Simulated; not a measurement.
Species: Tl60+. Configuration: [Ar] 3d2 4s1 (not the ground configuration).

All-electron calculation, Dirac Kohn-Sham, LDA (Slater exchange, Perdew-Wang correlation), spin-unpolarised, spherical densities, finite nucleus; open shells fill j = l - 1/2 first; Fermi nuclear charge, rms radius 5.4759 fm. Program: a radial shooting solver on a logarithmic mesh with Libxc functionals.

Energy parts (hartree):
total: -16526.6112
kinetic: 19654.6287
electron-nucleus: -37980.0384
Hartree: 2004.8519
exchange-correlation: -206.0534

Orbitals (lengths in bohr, moments of r in powers of bohr; r(max) is where P^2 peaks; r(90%) holds 90 % of the orbital's charge):
orbital  occ.  eigenvalue (hartree)   r(max)  r(90%)      <r^2>       <r^4>
1s1/2       2             -3300.552  0.01004  0.0299  0.0003695   3.767e-07
2s1/2       2             -717.8100  0.05824   0.106   0.005477  0.00005243
2p1/2       2             -697.1588  0.04267  0.0927   0.003855  0.00003084
2p3/2       4             -620.3932  0.05020   0.104   0.004997  0.00004850
3s1/2       2             -274.1190   0.1589   0.246    0.03225    0.001541
3p1/2       2             -265.9762   0.1474   0.236    0.02887    0.001291
3p3/2       4             -246.4117   0.1611   0.254    0.03381    0.001743
3d3/2       2             -234.7582   0.1232   0.224    0.02485    0.001037
3d5/2       0             -230.3318   0.1270   0.229    0.02615    0.001135
4s1/2       1             -141.7487   0.3222   0.452     0.1156     0.01844

The highest occupied level is 4s1/2 at -3857.2 eV. The configuration is held as typed, so some empty levels lie below it. The electron density at the nucleus is 2.518e+06 e/bohr^3.

The calculation behind this needed 0.07 s of wall time on one thread (processor not recorded).
